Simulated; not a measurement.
CH₃FOSSi (`O[Si]1(F)CS1`). The species carries charge 0 and has multiplicity 1. The geometry is a stationary point of PBE0-D4/def2-TZVP. It is one conformer, not always the lowest.

```xyz
8

O    -1.729    0.317   -0.807
Si   -0.330    0.604   -0.041
F    -0.605    1.890    0.832
C     0.799   -0.655    0.607
S     1.503    0.281   -0.914
H    -1.690   -0.256   -1.576
H     0.660   -1.712    0.401
H     1.392   -0.468    1.498
```

Problem. What is the dipole moment at r2SCAN/def2-TZVPP? (Estimate.)

Solution. The program gave: 2.14 D, with components (-0.54, -2.03, -0.41) D in this frame, pointing from negative to positive charge.

Problem. And with PBE, B3LYP, ωB97M-V? (Best estimate.)

Solution. Computed: PBE 2.08 D, B3LYP 2.14 D, ωB97M-V 2.12 D.

Problem. Give the Mulliken charges with r2SCAN, PBE, B3LYP in def2-TZVPP. (Estimate.)

Solution. Computed: 
```json
{"atom": "O1", "r2SCAN": "-0.39", "PBE": "-0.33", "B3LYP": "-0.37"}
{"atom": "Si2", "r2SCAN": "0.75", "PBE": "0.61", "B3LYP": "0.73"}
{"atom": "F3", "r2SCAN": "-0.30", "PBE": "-0.26", "B3LYP": "-0.30"}
{"atom": "C4", "r2SCAN": "-0.22", "PBE": "-0.24", "B3LYP": "-0.28"}
{"atom": "S5", "r2SCAN": "-0.26", "PBE": "-0.22", "B3LYP": "-0.24"}
{"atom": "H6", "r2SCAN": "0.22", "PBE": "0.20", "B3LYP": "0.20"}
{"atom": "H7", "r2SCAN": "0.10", "PBE": "0.12", "B3LYP": "0.13"}
{"atom": "H8", "r2SCAN": "0.10", "PBE": "0.13", "B3LYP": "0.13"}
```

B3LYP here is the variant with VWN-RPA as its local correlation; programs differ in this.

Wall-clock times of runs on this molecule (8 atoms): PBE0-D4/def2-TZVPP single point, 3.9 s; B97M-V/def2-TZVPP single point, 13 s; wB97M-V/def2-TZVPP single point, 16 s; PBE0-D4/def2-TZVP relaxation, 43 s; PBE0-D4/def2-TZVP vibrational analysis, 2.7 min. They ran on 2 threads of Arm Neoverse V2. The hosts were shared, so the times are rough. The program was a development build.
